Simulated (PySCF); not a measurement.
Compound: C5H9FOSi.
Geometry (GFN2-xTB, Å), atoms numbered from 1 in this order:
```xyz
17
C5H9FOSi angstrom
C     -2.4939    0.5663    0.5318
C     -1.7983   -0.7925    0.4912
Si     0.0939   -0.6682    0.6015
C      0.6813    0.2357   -1.0014
O     -0.1277    0.5490   -1.8546
C      2.1068    0.5591   -1.2194
C      3.1133    0.2449   -0.4173
F      2.9612   -0.4243    0.7293
H     -3.5747    0.4478    0.4728
H     -2.2599    1.0945    1.4541
H     -2.1736    1.1782   -0.3075
H     -2.0777   -1.2992   -0.4344
H     -2.1718   -1.4121    1.3088
H      0.5117    0.1437    1.7476
H      0.7175   -1.9939    0.6159
H      2.3319    1.0960   -2.1308
H      4.1528    0.4871   -0.5976
```

Mayer bond orders were computed from the PBE0/pcSseg-1 density (PySCF). Isolated species at its GFN2-xTB geometry (one conformer only).

Question: Rank these bonds by Mayer order, highest first.
A. C4–C6
B. C2–Si3
C. C6–C7
D. Si3–C4
E. C4–O5

Answer: E (1.88), C (1.78), A (1.01), B (0.93), D (0.80).

Question: Set the orders of all bonds between heavy atoms beside their lengths and the difference of the Mulliken charges at their ends.

Answer: 
```csv
bond,Mayer order,length (Å),q(first) − q(second) (e)
C4–O5,1.882,1.217,+0.384
C6–C7,1.781,1.325,-0.523
C1–C2,1.047,1.527,+0.275
C4–C6,1.012,1.478,+0.264
C7–F8,0.961,1.336,+0.540
C2–Si3,0.928,1.899,-1.207
Si3–C4,0.802,1.932,+0.614
```

For a closed shell the Mayer order of atoms A and B is Σ (PS)μν (PS)νμ over the basis functions μ on A and ν on B, with P the density and S the overlap matrix.

Cost: the PBE0/pcSseg-1 NMR shielding run behind this (17 atoms in its input) took 1.9 min of wall time on one thread of Intel Xeon at 2.5 GHz, with a peak memory of 0.84 GiB. The host was shared, so the time is rough.
